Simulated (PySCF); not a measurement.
Geometries of 6 isomers of C5H8OSi, from PBE0-D3(BJ)/def2-SVP geometry optimisation, gas phase in PySCF 2.14.0. One conformer each, no zero-point energy, no frequencies.

Question: Which is lowest in electronic energy at this level?
A.
```xyz
15
angstrom
Si    -2.305    0.587    0.227
C     -1.093   -0.867    0.149
C      0.306   -0.418   -0.116
C      1.198    0.229    0.808
C      2.342    0.487    0.116
O      2.230    0.060   -1.155
C      1.001   -0.483   -1.291
H     -2.323    1.305   -1.083
H     -3.686    0.098    0.533
H     -1.889    1.544    1.298
H     -1.435   -1.561   -0.635
H     -1.152   -1.419    1.103
H      1.003    0.463    1.853
H      3.287    0.950    0.388
H      0.754   -0.879   -2.273
```
B.
```xyz
15
angstrom
C      3.376   -0.964   -0.069
C      2.166   -0.978   -0.197
Si     0.338   -1.010   -0.363
C     -0.547   -0.238    1.112
C     -1.561    0.670    0.399
C     -0.908    1.174   -0.890
O     -0.209    0.102   -1.495
H      4.446   -0.948    0.042
H     -0.064   -2.387   -0.760
H      0.183    0.354    1.689
H     -1.018   -0.948    1.806
H     -2.459    0.086    0.136
H     -1.895    1.510    1.029
H     -0.207    2.003   -0.669
H     -1.655    1.556   -1.605
```
C.
```xyz
15
angstrom
Si    -2.272    0.498    0.531
O     -1.035   -0.332   -0.236
C      0.291   -0.129   -0.150
C      1.251   -0.827   -0.801
C      2.548   -0.277   -0.417
C      2.387    0.744    0.453
C      0.924    0.934    0.705
H     -3.528   -0.135    0.056
H     -2.146    0.372    2.014
H     -2.238    1.946    0.163
H      1.078   -1.655   -1.488
H      3.503   -0.648   -0.792
H      3.170    1.347    0.912
H      0.577    1.945    0.417
H      0.661    0.805    1.772
```
D.
```xyz
15
angstrom
C      3.722   -0.442   -0.241
C      2.499   -0.727   -0.711
C      1.302   -0.102   -0.269
C      0.264    0.430    0.100
Si    -1.300    1.214    0.646
O     -2.572    0.161    0.486
C     -2.930   -0.468   -0.714
H      4.603   -0.958   -0.628
H      3.872    0.312    0.536
H      2.383   -1.489   -1.491
H     -1.514    2.438   -0.185
H     -1.224    1.562    2.088
H     -3.779   -1.140   -0.520
H     -3.240    0.261   -1.486
H     -2.101   -1.071   -1.127
```
E.
```xyz
15
angstrom
C     -2.830    2.054   -1.383
C     -2.121    1.258   -0.802
C     -1.235    0.357   -0.135
C     -1.661   -0.751    0.489
C      0.223    0.745   -0.183
O      1.013   -0.187    0.491
Si     2.680   -0.174    0.493
H     -3.471    2.748   -1.895
H     -2.720   -1.011    0.511
H     -0.937   -1.402    0.982
H      0.330    1.755    0.259
H      0.522    0.837   -1.247
H      3.103   -1.371    1.266
H      3.204   -0.238   -0.907
H      3.204    1.071    1.136
```
F.
```xyz
15
angstrom
C     -2.102    0.694    0.813
C     -2.536    0.379   -0.410
O     -1.976   -0.495   -1.270
Si    -0.679   -1.523   -0.969
C      0.856   -0.592   -0.657
C      1.881    0.029   -0.430
C      3.097    0.772   -0.165
H     -1.194    0.266    1.248
H     -2.659    1.420    1.406
H     -3.438    0.836   -0.832
H     -0.554   -2.334   -2.205
H     -0.990   -2.373    0.215
H      3.916    0.095    0.123
H      3.417    1.334   -1.056
H      2.947    1.491    0.655
```

Answer: C. That is `[SiH3]OC1=CC=CC1`, 6.5 kcal/mol below the next.

| SMILES | atoms numbered as above | E (Eh) | relative (kcal/mol) | relative (kJ/mol) | dipole (D) |
| --- | --- | --- | --- | --- | --- |
| [SiH3]OC1=CC=CC1 | [SiH3:1][O:2][C:3]1=[CH:4][CH:5]=[CH:6][CH2:7]1 | -559.33247 | 0.0 | 0.0 | 1.48 |
| [SiH3]Cc1ccoc1 | [SiH3:1][CH2:2][c:3]1[cH:4][cH:5][o:6][cH:7]1 | -559.32216 | 6.5 | 27.1 | 0.71 |
| C#C[Si@H]1CCCO1 | [CH:1]#[C:2][Si@H:3]1[CH2:4][CH2:5][CH2:6][O:7]1 | -559.31974 | 8.0 | 33.4 | 1.80 |
| C=CO[SiH2]C#CC | [CH2:1]=[CH:2][O:3][SiH2:4][C:5]#[C:6][CH3:7] | -559.29454 | 23.8 | 99.6 | 2.24 |
| C=CC#C[SiH2]OC | [CH2:1]=[CH:2][C:3]#[C:4][SiH2:5][O:6][CH3:7] | -559.28392 | 30.5 | 127.4 | 1.96 |
| C#CC(=C)CO[SiH3] | [CH:1]#[C:2][C:3](=[CH2:4])[CH2:5][O:6][SiH3:7] | -559.26148 | 44.5 | 186.4 | 0.86 |

As drawn, the highest has a C≡C bond, which the lowest lacks.

Cost: 6 timed runs behind this (PBE0-D3(BJ)/def2-SVP geometry optimisation; inputs of 15 atoms) took 37 s to 2.9 min of wall time each (median 2.6 min), on one thread of Intel Xeon at 2.5 GHz (where recorded). Some hosts were shared with other jobs, which can slow a run.
